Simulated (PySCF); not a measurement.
# C₆ coefficients of unlike pairs at PBE0

Calculated with PySCF 2.14 from the dipole response of each species, C₆(A,B) = (3/π) ∫ α_A(iu) α_B(iu) du, in atomic units, from isotropic polarisabilities. For ions this is the dispersion term alone; charge-induced terms of lower order in 1/R come first.

```json
{"species": "F", "configuration": "[He] 2s2 2p5 (2P)", "basis": "aug-cc-pVQZ (6s5p4d3f2g)", "relativity": "none", "α (bohr³)": "3.747", "C₆ (like pair)": "10.10"}
{"species": "Al⁺", "configuration": "[Ne] 3s2 (1S)", "basis": "dyall-acv3z (19s12p6d4f)", "relativity": "spin-free X2C", "α (bohr³)": "24.67", "C₆ (like pair)": "126.5"}
{"species": "Ir³⁺", "configuration": "[Xe] 4f14 5d6 (5D)", "basis": "x2c-TZVPPall with one added diffuse shell each of s, p, d, f type (12s8p8d4f1g)", "relativity": "spin-free X2C", "α (bohr³)": "6.682", "C₆ (like pair)": "37.42"}
{"species": "Rn³⁺", "configuration": "[Xe] 4f14 5d10 6s2 6p3 (4S)", "basis": "def2-QZVPPD with the def2 core potential (60 electrons) (8s7p5d4f1g)", "relativity": "core potential", "α (bohr³)": "11.03", "C₆ (like pair)": "79.97"}
```

(1) Estimate C₆ for Rn³⁺ with Al⁺.

No spin-orbit coupling is included, so Rn³⁺, close to jj coupling, stand for model states.

The other pairs:

```json
{"pair": "Al⁺, F", "C₆": "29.91"}
{"pair": "Rn³⁺, F", "C₆": "28.39"}
{"pair": "Ir³⁺, F", "C₆": "19.37"}
{"pair": "Rn³⁺, Ir³⁺", "C₆": "54.32"}
{"pair": "Ir³⁺, Al⁺", "C₆": "55.05"}
```

Results:

(1) The integral gives 86.13. The combination rule 2 C_A C_B / (C_A α_B/α_A + C_B α_A/α_B) gives 85.92 and the geometric mean 100.6.
